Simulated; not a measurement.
**A barrier at the coupled-cluster level**

Start structure (BH₄ClO₂, closed shell), relaxed at PBE0-D4/def2-TZVP:

B1  (0.036, 0.090, -0.783)
H2  (1.179, 0.410, -0.918)
O3  (-0.834, -0.035, -1.816)
O4  (-0.416, -0.161, 0.478)
H5  (0.571, -0.059, 2.053)
Cl6  (1.255, 0.012, 3.153)
H7  (-0.446, 0.157, -2.672)
H8  (-1.346, -0.413, 0.505)
(Å)

The step: BH₃O₂ ([OH][BH][OH]) + HCl → BH₂ClO₂ ([OH][B]([OH])[Cl]) + H₂; bonds formed: B1–Cl6, H2–H5; bonds broken: B1–H2, H5–Cl6. Basis: def2-TZVPP and def2-QZVPP; cores frozen in the correlated methods. Extrapolation: Hartree–Fock as exp(−7.88 √X), correlation as X^−2.97. Energies below are by CCSD(T) at an estimated basis limit (MP2 extrapolated from triple and quadruple zeta, plus CCSD(T) − MP2 in triple zeta).

(1) What are the electronic barrier and the energy of the step, from the start structure to the end structure? (Judge from chemistry; the value comes from the calculation.)

The T1 diagnostic stays at or below 0.013.

Results:

(1) The calculation gives: Barrier 157.7 kJ/mol; step energy -42.6 kJ/mol (downhill); reverse barrier, their difference, 200.3 kJ/mol. Barrier and step energy count from the start structure, the reverse barrier from the end structure.

The saddle point: One imaginary mode of 860i cm⁻¹.
| pair | start (Å) | saddle (Å) | end (Å) |
| --- | --- | --- | --- |
| B1–Cl6 | 4.12 | 2.24 | 1.77 |
| H2–H5 | 3.07 | 0.96 | 0.75 |
| B1–H2 | 1.19 | 1.36 | 3.24 |
| H5–Cl6 | 1.30 | 1.65 | 3.40 |

Zero-point energy (harmonic, PBE0-D4): ZPE is 135.7 kJ/mol at the start and 131.3 kJ/mol at the saddle, so the barrier goes from 157.7 to 153.3 kJ/mol.

Labels in which every atom is bracketed show which atoms are joined, not bond orders.

For scale, one of the runs: CCSD(T)/def2-TZVPP, 191 basis functions, launched by `dft run in.yaml --threads 2 --pin off --events-out ev --progress --plain --max-ram 4352MiB`. Hardware: 2 CPU threads of an Arm Neoverse V1, shared host. Wall time 74 s; peak host memory 2.2 GiB.
